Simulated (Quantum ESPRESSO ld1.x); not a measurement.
The numbers below are computed, except where a source is named.
Species: Md LXIV. Configuration: [Kr] 4d1.75 5d0.25 (fractional occupations, a model configuration).

Code: ld1.x of Quantum ESPRESSO 7.5. Model: Dirac Kohn-Sham, B86b exchange with PBE correlation, spin-unpolarised, spherical densities, point nucleus; open shells fill j = l - 1/2 first.

Energy parts (eV):
total: -884998
kinetic: 1183912
electron-nucleus: -2209511
Hartree: 151942
exchange-correlation: -11341

Orbitals (lengths in bohr, moments of r in powers of bohr):
orbital,occ.,eigenvalue (eV),<r^4>
1s1/2,2,-150071,1.160e-07
2s1/2,2,-32136.3,0.00001489
2p1/2,2,-31189.6,8.271e-06
2p3/2,4,-25009.5,0.00001866
3s1/2,2,-11019.9,0.0005026
3p1/2,2,-10607.6,0.0004171
3p3/2,4,-9102.96,0.0007317
3d3/2,4,-8506.54,0.0004430
3d5/2,6,-8216.87,0.0005155
4s1/2,2,-5212.73,0.007267
4p1/2,2,-5028.15,0.006930
4p3/2,4,-4517.91,0.01050
4d3/2,1.75,-4253.01,0.009103
4d5/2,0,-4153.27,0.01008
5d3/2,0.25,-2572.65,0.07774
5d5/2,0,-2526.64,0.08389

The highest occupied level is 5d3/2 at -2572.7 eV. The configuration is held as typed, so some empty levels lie below it. Summed over all electrons, <r^2> = 1.174 bohr^2, which gives a Langevin (diamagnetic) susceptibility term of -0.93 x 10^-6 cm^3/mol. The density falls to 0.001 e/bohr^3 at r = 0.90 bohr.

Run on one thread of a shared host, so times are rough (Intel(R) Xeon(R) Processor @ 2.60GHz): 0.63 s of CPU time, 0.67 s wall, 20 iterations on 2153 mesh points.
